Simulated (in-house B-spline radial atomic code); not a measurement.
Ionisation energies along the 42-electron series, configuration [Kr] 4d6, as differences of self-consistent energies. NIST's values go from ground level to ground level; the uncertainty of those that are theory runs from under 0.1 % in few-electron ions to several per cent in heavy many-electron ones. Computed with a radial B-spline atomic code at the basis-set limit: non-relativistic Hartree-Fock, average of the configuration, point nuclei.

For ions that NIST doesn't list, the configuration is carried over from the isoelectronic series.

This level leaves out relativity, spin-orbit splitting included, which matters for heavy ions.

| ion | configuration after | ionisation energy (eV) | IE/(q+1)² (eV) | -ε less Coulomb ΔSCF (eV) | tabulated value (eV) | tabulated kind | computed minus tabulated (eV) |
| --- | --- | --- | --- | --- | --- | --- | --- |
| Ac47+ | [Kr] 4d5 | 2582.8 | 1.121 | 1.3276 | 2572 | tabulated theory | 11 |
| Th48+ | [Kr] 4d5 | 2679.4 | 1.116 | 1.33 | 2669 | tabulated theory | 10 |
| Pa49+ | [Kr] 4d5 | ? | ? | ? | ? | tabulated theory | ? |
| U50+ | [Kr] 4d5 | 2877.7 | 1.1064 | 1.3346 | 2867 | tabulated theory | 11 |
| Np51+ | [Kr] 4d5 | 2979.5 | 1.1019 | 1.3368 | 2969 | tabulated theory | 10 |
| Pu52+ | [Kr] 4d5 | ? | ? | ? | ? | tabulated theory | ? |
| Am53+ | [Kr] 4d5 | 3188.0 | 1.0933 | 1.3411 | 3178 | tabulated theory | 10 |
| Cm54+ | [Kr] 4d5 | 3294.9 | 1.0892 | 1.3432 | 3284 | tabulated theory | 11 |
| Bk55+ | [Kr] 4d5 | 3403.4 | 1.0853 | 1.3453 | 3393 | tabulated theory | 10 |
| Cf56+ | [Kr] 4d5 | 3513.7 | 1.0815 | 1.3473 | 3503 | tabulated theory | 11 |
| Es57+ | [Kr] 4d5 | 3625.6 | 1.0778 | 1.3492 | 3616 | tabulated theory | 10 |
| Fm58+ | [Kr] 4d5 | 3739.3 | 1.0742 | 1.3511 | 3730 | tabulated theory | 9 |
| Md59+ | [Kr] 4d5 | 3854.7 | 1.0707 | 1.353 | 3845 | tabulated theory | 10 |
| No60+ | [Kr] 4d5 | 3971.8 | 1.0674 | 1.3549 | 3962 | tabulated theory | 10 |
| Lr61+ | [Kr] 4d5 | 4090.6 | 1.0641 | 1.3567 | 4082 | tabulated theory | 9 |
| Rf62+ | [Kr] 4d5 | ? | ? | ? | ? | tabulated theory | ? |
| Db63+ | [Kr] 4d5 | 4333.3 | 1.0579 | 1.3602 | 4326 | tabulated theory | 7 |
| Sg64+ | [Kr] 4d5 | 4457.2 | 1.055 | 1.3619 | 4450 | tabulated theory | 7 |
| Bh65+ | [Kr] 4d5 | 4582.8 | 1.0521 | 1.3636 | 4580 | tabulated theory | 3 |
| Hs66+ | [Kr] 4d5 | 4710.1 | 1.0493 | 1.3652 | 4700 | tabulated theory | 10 |
| Mt67+ | [Kr] 4d5 | 4839.1 | 1.0465 | 1.3668 | 4830 | tabulated theory | 9 |
| Ds68+ | [Kr] 4d5 | 4969.8 | 1.0439 | 1.3684 | 4960 | tabulated theory | 10 |
| Rg69+ | [Kr] 4d5 | 5102.3 | 1.0413 | 1.37 | - | - | - |

(1) Fill in the row of Pa49+.

(2) Fill in the row of Pu52+.

(3) Fill in the row of Rf62+.

Answers

(1) ionisation energy (eV): 2777.7; IE/(q+1)² (eV): 1.1111; -ε less Coulomb ΔSCF (eV): 1.3323; tabulated value (eV): 2766; computed minus tabulated (eV): 12.

(2) ionisation energy (eV): 3082.9; IE/(q+1)² (eV): 1.0975; -ε less Coulomb ΔSCF (eV): 1.339; tabulated value (eV): 3072; computed minus tabulated (eV): 11.

(3) ionisation energy (eV): 4211.1; IE/(q+1)² (eV): 1.061; -ε less Coulomb ΔSCF (eV): 1.3585; tabulated value (eV): 4203; computed minus tabulated (eV): 8.

Run times: 46 timed runs behind this took 0.04 to 0.12 s of wall time each (median 0.07 s), on one thread (processor not recorded).
